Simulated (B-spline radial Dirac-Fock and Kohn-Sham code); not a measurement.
# S⁶⁺: non-radiative channels of the K vacancy

System: the S⁶⁺ ion in the configuration [He] 2s2 2p6, inside a Watson sphere of charge -6 and radius 2.4 Å (a model of the Madelung potential; inside it an electron's potential energy is raised by 36.0 eV).

These are calculated numbers from a radial atomic solver; the model is independent-particle rates on relativistic LDA orbitals of the hole state (multipoles up to L = 3, Coulomb Auger matrix elements, transition energies from Dirac-Fock). Kinetic energies are configuration averages from the vacuum level; the two-hole energies are estimated from single-hole states. In a light atom the jj labels are a bookkeeping device: LS coupling regroups the channels of one nl pair.

```csv
transition,kinetic energy (eV),width (meV),share (%)
K-L1L1,1894.4,36.9,7.9
K-L1L2,1961.9,41.3,8.9
K-L1L3,1963.3,79.8,17.2
K-L2L2,2017.2,7.61,1.6
K-L2L3,2021.4,191,41.0
K-L3L3,2021.8,109,23.4
```

The listed channels hold 100 % of the non-radiative rate. Summed by principal shells, of 0.465 eV in all: KLL 100.0 %.
